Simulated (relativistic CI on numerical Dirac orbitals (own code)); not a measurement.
## Level scheme of Rg20+

Computed by Dirac-Coulomb-Breit CI, separate exchange-only KLI orbitals for each configuration, a model potential for QED, unscaled Slater integrals (own radial code, finite nucleus).

Configuration list (outside the closed core [Xe] 4f14 5d10 6p6): 5f5 6s2, 5f7, 5f6 6s, 5f6 7s, 5f4 6s2 7s, 5f5 6s 7s, 5f3 6s2 7s2. Levels of other configurations are missing.

The lowest level is 5f5 6s2 4G°_5/2, with 36 % of that term; Hund's rules for 5f5 6s2 give 6H° with J = 5/2, of which the calculation keeps J, while another term leads.

```
No.  Configuration  Term     J   E (eV)   %  Next component (%)  Lifetime (s)  jj configuration (%)
  1        5f5 6s2   4G°   5/2   0.0000  36              24 6H°                        5f5/2^5 (91)
  2        5f5 6s2   6H°   7/2   5.1271  49              34 4G°      3.17e-04    5f5/2^4 5f7/2 (92)
  3        5f5 6s2   6H°   5/2   5.8387  32              14 4D°      3.61e-04    5f5/2^4 5f7/2 (87)
  4        5f5 6s2   6F°   3/2   6.2198  37              35 4F°      6.14e-04    5f5/2^4 5f7/2 (94)
  5        5f5 6s2   6F°   1/2   6.9571  48              33 4D°      7.01e-02    5f5/2^4 5f7/2 (86)
  6        5f5 6s2   6H°   9/2   7.5833  40              15 4I°      3.09e-03    5f5/2^4 5f7/2 (76)
  7        5f5 6s2   2L°  15/2   7.8799  27              22 4M°                  5f5/2^4 5f7/2 (96)
  8        5f5 6s2   4I°  11/2   8.4567  23              20 6H°      9.78e-02    5f5/2^4 5f7/2 (83)
  9        5f5 6s2   4I°  13/2   8.8613  22              20 4L°      1.59e-01    5f5/2^4 5f7/2 (85)
 10        5f5 6s2   6F°   7/2   8.9101  30              18 4F°      1.22e-03    5f5/2^4 5f7/2 (67)
 11        5f5 6s2   4G°   9/2  10.2257  17              17 6F°      3.11e-03    5f5/2^4 5f7/2 (70)
 12        5f5 6s2   6F°   5/2  11.1801  22              21 4P°      6.19e-04    5f5/2^4 5f7/2 (64)
 13        5f5 6s2   4G°  11/2  11.6464  29              19 2H°      5.00e-03    5f5/2^4 5f7/2 (66)
 14        5f5 6s2   4I°   9/2  12.5247  29              21 6H°      1.50e-04  5f5/2^3 5f7/2^2 (82)
 15        5f5 6s2   4P°   3/2  12.5594  29              24 6P°      2.76e-03    5f5/2^4 5f7/2 (79)
 16        5f5 6s2   6F°   5/2  12.6065  25              24 6H°      1.25e-04  5f5/2^3 5f7/2^2 (86)
 17        5f5 6s2   4F°   3/2  13.1409  52              30 6F°      1.92e-04  5f5/2^3 5f7/2^2 (91)
 18        5f5 6s2   4M°  15/2  13.1900  34              30 4I°      3.59e-04  5f5/2^3 5f7/2^2 (94)
 19        5f5 6s2   6H°  11/2  13.2377  36              33 4K°      2.94e-04  5f5/2^3 5f7/2^2 (76)
 20        5f5 6s2   6H°  13/2  13.5686  37              35 4L°      3.94e-04  5f5/2^3 5f7/2^2 (82)
 21        5f5 6s2   2P°   1/2  13.6519  57              35 6F°      1.93e-04  5f5/2^3 5f7/2^2 (85)
 22        5f5 6s2   4H°   7/2  13.9160  27              26 2G°      2.03e-04  5f5/2^3 5f7/2^2 (72)
 23        5f5 6s2   4M°  17/2  14.2222  55              19 4L°      4.09e-04  5f5/2^3 5f7/2^2 (98)
 24        5f5 6s2   4G°   7/2  14.6382  40              14 6H°      2.81e-04  5f5/2^3 5f7/2^2 (84)
 25        5f5 6s2   6F°   9/2  15.1737  30              25 4I°      3.50e-04  5f5/2^3 5f7/2^2 (67)
 26        5f5 6s2   2D°   5/2  15.2563  22              19 2F°      2.25e-04  5f5/2^3 5f7/2^2 (64)
 27        5f5 6s2   4H°   9/2  15.4751  31              27 4G°      5.27e-04  5f5/2^3 5f7/2^2 (89)
 28        5f5 6s2   4L°  15/2  15.5102  51              23 4K°      6.12e-04  5f5/2^3 5f7/2^2 (94)
 29        5f5 6s2   4M°  19/2  15.7841  35              33 2N°      2.88e-02  5f5/2^3 5f7/2^2 (92)
 30        5f5 6s2   4P°   3/2  15.8500  34              15 2D°      4.27e-04  5f5/2^3 5f7/2^2 (81)
```

Energies count from the lowest computed level; ° marks odd parity; lifetimes are radiative, by E1, M1, E2, M2 decay to levels of this space only; some are left blank where a channel outside the calculation adds to the decay or the decay crosses a small, uncertain gap. Filled j subshells are mostly left out of the jj labels.

The mean weight of the leading LS term, summed over parents, in these 30 levels is 34 %, and that of the leading jj configuration (from the same eigenvectors) 83 %, so jj coupling describes them better and the LS labels are nominal.

At this charge energies of transitions that change n are usually good to better than 1 %, and those within a shell (Δn = 0) to a few per cent. Terms inside the open d or f shell come out 10 to 20 % too wide with unscaled integrals.

LS names give the leading component of a level, which can be under half, so a name can repeat, a term be missing and a line seem to break the LS rules.

Time and hardware: the calculation behind this took 2.5 s of wall time on one thread (processor not recorded).
